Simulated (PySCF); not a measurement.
**Fine-structure interval along the 5-electron series**

Calculated with PySCF 2.14 and a two-component X2C-1e Hamiltonian (Gaussian nucleus, no Breit or QED terms), each ion in its own even-tempered basis scaled to its charge; GMP2 freezes nothing and drops the highest virtual spinors. Values in cm⁻¹.

```json
{"ion": "Bk⁹²⁺", "configuration": "[He] 2s2 2p1", "GHF (screened spin-orbit)": "43118000", "GMP2 (screened spin-orbit)": "43090000", "GHF (bare spin-orbit)": "44268000"}
{"ion": "Es⁹⁴⁺", "configuration": "[He] 2s2 2p1", "GHF (screened spin-orbit)": "47815000", "GMP2 (screened spin-orbit)": "47786000", "GHF (bare spin-orbit)": "49083000"}
```

Question: Fill in the row of Cf⁹³⁺.

Answer: configuration: [He] 2s2 2p1; GHF (screened spin-orbit): 45410000; GMP2 (screened spin-orbit): 45382000; GHF (bare spin-orbit): 46618000.
